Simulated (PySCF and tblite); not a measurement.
Results of a calculation; reference values are marked as such.
C₈H₁₁F₃, numbered as in [CH2:1]=[C:2]1[CH2:3][CH2:4][CH:5]([C:6]([F:7])([F:8])[F:9])[CH2:10][CH2:11]1.

The ensemble was built from 60 distance-geometry starts (ETKDG and KDG, MMFF94s, GFN2-xTB) and rests on GFN2-xTB geometries. Weights use PBE0-D3(BJ)/pcSseg-1 energies plus GFN2-xTB zero-point and thermal terms (modes under about 100 cm⁻¹ blended into free rotors). Symmetry numbers and mirror images are counted. Conformers within 3 kcal/mol (GFN2-xTB free energy) were kept, 8 at most. GIAO shieldings: PBE0/pcSseg-1. Shifts are against TMS (¹H), TMS (¹³C), CFCl3 (¹⁹F) at the same level; of two unlike H on one atom, a is the less shielded. (PySCF 2.14, tblite 0.8.)

The 6-ring runs over atoms 2–3–4–5–10–11. Of a mirror pair one member is shown.

```
conformer                                                          shape   symmetry  E(GFN2) kcal/mol  E(DFT) kcal/mol
        1                     6-ring chair (all substituents equatorial)         Cs              0.00             0.00
        2                                        6-ring chair (C6 axial)         Cs              1.72             1.37
        3  6-ring twist-boat (ring torsions 64, -34, -26, 62, -32, -28°)  C1 (pair)              3.24             4.82
```

Problem. How much do the weights at 298.15 K and the averaged shift of H4b/H10b depend on how the conformers are weighted?

Solution. 
```json
{"weighting": "DFT energy with thermal terms, symmetry and mirror images (full scheme)", "1 (%)": "95", "2 (%)": "4", "3 (%)": "0", "δ (ppm)": "1.47", "rms dipole (D)": "2.24"}
{"weighting": "DFT energy with symmetry and mirror images", "1 (%)": "91", "2 (%)": "9", "3 (%)": "0", "δ (ppm)": "1.50", "rms dipole (D)": "2.23"}
{"weighting": "bare DFT energy", "1 (%)": "91", "2 (%)": "9", "3 (%)": "0", "δ (ppm)": "1.50", "rms dipole (D)": "2.23"}
{"weighting": "GFN2-xTB energy with symmetry and mirror images", "1 (%)": "94", "2 (%)": "5", "3 (%)": "1", "δ (ppm)": "1.47", "rms dipole (D)": "2.23"}
{"weighting": "GFN2-xTB free energy", "1 (%)": "97", "2 (%)": "3", "3 (%)": "1", "δ (ppm)": "1.45", "rms dipole (D)": "2.24"}
{"weighting": "leading conformer alone", "1 (%)": "100", "2 (%)": "0", "3 (%)": "0", "δ (ppm)": "1.43", "rms dipole (D)": "2.25"}
{"weighting": "equal weights", "1 (%)": "33", "2 (%)": "33", "3 (%)": "33", "δ (ppm)": "1.84", "rms dipole (D)": "2.13"}
{"weighting": "full scheme, search stopped after three starts", "1 (%)": "100", "2 (%)": "0", "3 (%)": "0", "δ (ppm)": "1.43", "rms dipole (D)": "2.25"}
```

The largest departure from the full scheme, 0.38 ppm, comes with: equal weights.


Conformer gaps in pcSseg-1 on xTB geometries can be 2 kcal/mol off for S=O, P=O and other polar bonds.

The run behind this (22 atoms in its input) took 2.6 min of wall time on one thread of Arm Neoverse V1. The host was shared, so the time is rough.
